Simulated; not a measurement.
Results of the Gaussian-basis code of the program.

Basis-set series for C₂H₈GaNSi, SMILES `C=N[SiH](C)[GaH2]`. The species carries charge 0 and has multiplicity 1. The structure was optimised at the PBE0-D4/def2-TZVP level. It is one conformer, not always the lowest.

```
functional       basis  functions  energy (Eh)  HOMO (eV)  LUMO (eV)
   PBE0-D4    def2-SVP        132  -2349.13342      -6.49      -2.03
   PBE0-D4  def2-TZVPP        295  -2349.63698      -6.58      -2.05
   ωB97M-V    def2-SVP        132  -2349.46017      -8.60      -0.31
   ωB97M-V  def2-TZVPP        295  -2349.97147      -8.70      -0.36
```

Q: Give the rows for def2-QZVPP. (Estimate.)

A: The calculation gave: 
```json
{"functional": "PBE0-D4", "basis": "def2-QZVPP", "functions": "570", "energy (Eh)": "-2349.69818", "HOMO (eV)": "-6.60", "LUMO (eV)": "-2.08"}
{"functional": "ωB97M-V", "basis": "def2-QZVPP", "functions": "570", "energy (Eh)": "-2350.03079", "HOMO (eV)": "-8.71", "LUMO (eV)": "-0.48"}
```

Scalar relativity is left out up to krypton.

Wall times of runs on this molecule (13 atoms): PBE0-D4/def2-SVP single point, 1.4 s; B97M-V/def2-TZVPP single point, 7.5 s; wB97M-V/def2-TZVPP single point, 12 s; PBE0-D4/def2-TZVP vibrational analysis, 3.5 min. They ran on 4 threads of Intel Xeon Platinum 8488C. The hosts were shared, so the times are rough. The program was a development build.
